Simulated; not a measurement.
Dispersion coefficients C6 (hartree bohr^6) between ground-configuration atoms and ions, from the Casimir-Polder integral (3/pi) of alpha_A(iw) alpha_B(iw). Calculated with a radial shooting solver on a logarithmic mesh with Libxc functionals: non-relativistic Kohn-Sham, LDA (Slater exchange, Perdew-Wang correlation), spin-polarised, spherical densities, point nucleus; open shells are filled with parallel spins first (spin-orbit coupling, left out, can overturn this in heavy ions). Response by self-consistent Sternheimer equations with the Hartree and adiabatic LDA kernel. For heavy and open-shell atoms this level of theory can miss by tens of per cent.

\begin{tabular}{lrrrrrrr}
C6 & Cu+ & F3+ & Ar3+ & S+ & Br+ & Mo & Fe \\ \hline
Cu+ & 26.76 &  &  &  &  &  &  \\
F3+ & 4.571 & 0.8428 &  &  &  &  &  \\
Ar3+ & 15.87 & 2.813 & 9.720 &  &  &  &  \\
S+ & 37.53 & 6.202 & 22.23 & 54.22 &  &  &  \\
Br+ & 45.66 & 7.676 & 27.23 & 65.42 & 79.22 &  &  \\
Mo & 129.9 & 19.33 & 70.94 & 187.5 & 222.5 & 801.3 &  \\
Fe & 103.6 & 15.26 & 56.25 & 150.1 & 177.8 & 641.3 & 514.9 \\
\end{tabular}

Static polarisabilities (bohr^3): Cu+ ([Ar] 3d10) 7.894, F3+ ([He] 2s2 2p2) 0.9338, Ar3+ ([Ne] 3s2 3p3) 3.590, S+ ([Ne] 3s2 3p3) 11.01, Br+ ([Ar] 3d10 4s2 4p4) 12.70, Mo ([Kr] 4d5 5s1) 77.23, Fe ([Ar] 3d6 4s2) 58.50. The combination rule 2 Ca Cb / ((alpha_b/alpha_a) Ca + (alpha_a/alpha_b) Cb) gives 102.9 for Fe-Cu+, against 103.6 from the integral.

Cost: 7 timed runs behind this took 0.28 to 1.4 s of wall time each (median 0.81 s), on one thread (processor not recorded).
